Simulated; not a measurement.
System: CH₃F₃Si, charge 0, singlet. CH3F3Si (trifluoro(methyl)silane, SMILES C[Si](F)(F)F).
B3LYP-D3(BJ)/def2-TZVP minimum from the program:
```xyz
8

C      1.7744    -0.2755     0.0645
Si    -0.0355     0.0055    -0.0013
F     -0.7366    -0.9325    -1.0689
F     -0.3834     1.5007    -0.3943
F     -0.7252    -0.2818     1.3962
H      1.9919    -1.3094     0.3364
H      2.2370     0.3792     0.8045
H      2.2290    -0.0724    -0.9062
```
Charge 0, spin multiplicity 1.

Total energies in cc-pV(D+d)Z, 32 correlated electrons, 9 frozen orbitals. Radicals and triplets start from unrestricted determinants; spin-orbit coupling is neglected. Correlated methods leave the cores frozen. No relativity.

```json
[
 {"method": "HF", "program": "unnamed code", "energy (Eh)": "-627.09552", "minus CCSDT(Q) (mEh)": "837.44"},
 {"method": "MP2", "program": "unnamed code", "energy (Eh)": "-627.89172", "minus CCSDT(Q) (mEh)": "41.24"},
 {"method": "CCSD", "program": "unnamed code", "energy (Eh)": "-627.91584", "minus CCSDT(Q) (mEh)": "17.12"},
 {"method": "CCSD(T)", "program": "unnamed code", "energy (Eh)": "-627.93048", "minus CCSDT(Q) (mEh)": "2.48"},
 {"method": "CCSDT(Q)", "program": "unnamed code", "energy (Eh)": "-627.93296", "minus CCSDT(Q) (mEh)": "0.00"}
]
```

Rough core times of the program's runs on a shared machine: CCSD(T) under 20 s, CCSDT(Q) 40 min.
